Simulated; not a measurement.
Species: the terbium ion Tb+. Configuration: [Xe] 4f10 (not the ground configuration). Calculated with a radial shooting solver on a logarithmic mesh with Libxc functionals: scalar-relativistic Kohn-Sham, PBE, spin-polarised, spherical densities, finite nucleus; open shells are filled with parallel spins first (spin-orbit coupling, left out, can overturn this in heavy ions); Fermi nuclear charge, rms radius 5.06 fm.

X-ray form factor f0, the Fourier transform of the density (f0(0) = 64):

sin(theta)/lambda (1/angstrom),f0 (electrons)
0.05,63.132
0.1,60.868
0.15,57.728
0.2,54.173
0.25,50.569
0.3,47.143
0.4,41.167
0.5,36.296
0.6,32.235
0.8,25.824
1,21.315
1.25,17.736
1.5,15.425
2,11.837

Cost: the run behind this took 0.59 s of wall time on one thread (processor not recorded).
